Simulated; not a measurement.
Reactions of CH5AlF2Ge, SMILES `[CH3][Ge]([F])([F])[AlH2]`.

Gas-phase electronic energies from the program, PBE0-D4/def2-TZVP geometries. CCSD(T)/CBS is the MP2 limit (def2-TZVPP, def2-QZVPP) plus CCSD(T) − MP2 in def2-TZVPP, frozen cores. Double bonds are as drawn, so ΔE can hold a change between cis and trans. DFT in def2-TZVPP. B3LYP here is the variant with VWN-RPA as its local correlation; programs differ in this. For Br, Ge, Se outer-core shells are correlated without core-valence functions, which leaves a few kJ/mol of doubt a bond. Scalar relativity is left out up to krypton. One conformer a species, not always the lowest.

| reaction | B3LYP-D4 (kJ/mol) | PBE-D4 (kJ/mol) | ωB97X-V (kJ/mol) |
| --- | --- | --- | --- |
| `[CH3][Ge]([F])([F])[AlH2]` + `O[SiH](O)O` → `O[SiH](O)[O][AlH2]` + `[CH3][GeH]([F])[F]` | -138 | -118 | -140 |
| `[CH3][Ge]([F])([F])[AlH2]` + `[SiH3]C[SiH2]Cl` → `[CH3][Ge]([F])([F])[Cl]` + `[AlH2][SiH2]C[SiH3]` | 41 | 24 | 34 |
| `[CH3][Ge]([F])([F])[AlH2]` + `C[SiH](N)Cl` → `C[SiH](Cl)[NH][AlH2]` + `[CH3][GeH]([F])[F]` | -79 | -67 | -83 |
| `[CH3][Ge]([F])([F])[AlH2]` + `C=C(N)[SiH3]` → `C=C([SiH3])[NH][AlH2]` + `[CH3][GeH]([F])[F]` | -75 | -64 | -76 |
| `[CH3][Ge]([F])([F])[AlH2]` + `C/N=C\[Se]C` → `C/N=C\[Se][AlH2]` + `[CH3][Ge]([CH3])([F])[F]` | -132 | -126 | -136 |
| `[CH3][Ge]([F])([F])[AlH2]` + `N#CCF` → `[CH3][Ge]([F])([F])[C]#N` + `F[CH2][AlH2]` | 16 | 25 | 10 |
| `[CH3][Ge]([F])([F])[AlH2]` + `CSSC` → `C[S][Ge]([CH3])([F])[F]` + `C[S][AlH2]` | -147 | -139 | -155 |
| `[CH3][Ge]([F])([F])[AlH2]` + `CNC(C)C` → `CC(C)[NH][AlH2]` + `[CH3][Ge]([CH3])([F])[F]` | -152 | -141 | -153 |
| `[CH3][Ge]([F])([F])[AlH2]` + Br₂ → `[AlH2][Br]` + `[CH3][Ge]([F])([F])[Br]` | -306 | -296 | -322 |
| `[CH3][Ge]([F])([F])[AlH2]` + `N=C(N)O` → `N=C(O)[NH][AlH2]` + `[CH3][GeH]([F])[F]` | -82 | -71 | -86 |

Task: Give the CCSD(T)/CBS values in the same order. (Best estimate.)

Result: The calculation gave: -141, 37, -86, -80, -143, 7, -158, -160, -325, -89 kJ/mol.

Largest T1 diagnostic: 0.014, for `N=C(O)[NH][AlH2]`.

Wall times of runs on species here (2 to 16 atoms): PBE-D4/def2-TZVPP single point (27 runs), 0.6 to 8 s each on 2 to 4 threads, plus one NVIDIA H100 GPU for one of the runs; CCSD(T)/def2-TZVPP single point (27 runs), 1.8 s to 17 min each on 2 to 4 threads, plus one NVIDIA H100 GPU for 3 of the runs. They ran on various AMD EPYC, Arm Neoverse and Intel Xeon processors (where recorded). Some hosts and some GPUs were shared, so the times are rough. The program was a development build.
